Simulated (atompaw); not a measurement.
**Scattering properties, PAW (atompaw) potential for Sm**

- Element: samarium (Sm)
- Generator: atompaw 4.2.0.5
- Type: PAW
- Functional: PBE
- Relativity: scalar-relativistic
- Frozen core: [Xe]
- Valence charge: 8
- Reference configuration: 4f5 5d0 6s0 6p0 (charge +3)
- Partial waves: 6s (bound, empty): rc 3.00 bohr; 6s channel at 0.65 Ry: rc 3.00 bohr; 6p (bound, empty): rc 3.00 bohr; 6p channel at -0.85 Ry: rc 3.00 bohr; 5d (bound, empty): rc 3.00 bohr; 5d channel at 0.75 Ry: rc 3.00 bohr; 4f (bound): rc 0.85 bohr; 4f channel at -0.25 Ry: rc 0.85 bohr
- Local potential: bessel scheme, radius 2.00 bohr
- Core correction: smooth core density matched at 1.60 bohr
- Augmentation charge: besselshape compensation charge, radius 2.75 bohr; PAW radius 3.00 bohr; waves and projectors: custom polynom vanderbiltortho

The phase is arctan(r·u′/u) with u = r·R(r), unwrapped; energies in Ry, scanned from -4 to 5 Ry. A pole is an energy at which the radial function vanishes at the test radius. The pseudo phase is shifted by a multiple of π to meet the all-electron one at the reference energy, and phase errors are pseudo minus all-electron; the curves can meet again beyond the range given. Levels narrower than the energy grid can be missing from the lists of poles.

```tsv
channel	radius (bohr)	reference energy (Ry)	poles, all-electron	poles, pseudo	unbroken range about the reference energy with phases within 0.05 rad	phase error 1 Ry above the reference energy (rad)
s	3.00	-1.61	0.61	0.61	below 3.0	-0.001
p	3.00	-1.24	-3.55, 1.85	-3.52, 1.85	-3.5 to 4.6	+0.000
d	3.00	-1.80	-1.27, 4.03	-1.27, 4.18	the whole range	+0.001
f	3.00	-2.38	-2.36, 1.42	-2.36, 1.42	below 3.4	+0.000
```

Note: ghost states, extra bound levels that the all-electron valence spectrum of the same l lacks: s at -114.7 eV, p at -49.4 eV. A true bound ghost makes a file unfit for plane-wave use.

Phases in the f channel:

```json
{"E (Ry)": "-4.00", "all-electron": "1.379", "pseudo": "1.379"}
{"E (Ry)": "-3.52", "all-electron": "1.361", "pseudo": "1.361"}
{"E (Ry)": "-3.04", "all-electron": "1.334", "pseudo": "1.334"}
{"E (Ry)": "-2.56", "all-electron": "1.263", "pseudo": "1.263"}
{"E (Ry)": "-2.08", "all-electron": "-1.831", "pseudo": "-1.831"}
{"E (Ry)": "-1.60", "all-electron": "-1.914", "pseudo": "-1.914"}
{"E (Ry)": "-1.12", "all-electron": "-2.046", "pseudo": "-2.045"}
{"E (Ry)": "-0.64", "all-electron": "-2.395", "pseudo": "-2.395"}
{"E (Ry)": "-0.16", "all-electron": "-3.572", "pseudo": "-3.572"}
{"E (Ry)": "0.32", "all-electron": "-4.356", "pseudo": "-4.356"}
{"E (Ry)": "0.80", "all-electron": "-4.582", "pseudo": "-4.582"}
{"E (Ry)": "1.28", "all-electron": "-4.689", "pseudo": "-4.689"}
{"E (Ry)": "1.76", "all-electron": "-4.763", "pseudo": "-4.761"}
{"E (Ry)": "2.24", "all-electron": "-4.832", "pseudo": "-4.829"}
{"E (Ry)": "2.72", "all-electron": "-4.920", "pseudo": "-4.912"}
{"E (Ry)": "3.20", "all-electron": "-5.087", "pseudo": "-5.061"}
{"E (Ry)": "3.68", "all-electron": "-5.656", "pseudo": "-5.503"}
{"E (Ry)": "4.16", "all-electron": "-7.110", "pseudo": "-6.907"}
{"E (Ry)": "4.64", "all-electron": "-7.547", "pseudo": "-7.486"}
```

Timing: the atompaw run behind this took 16 s (wall time) on one thread (processor not recorded).
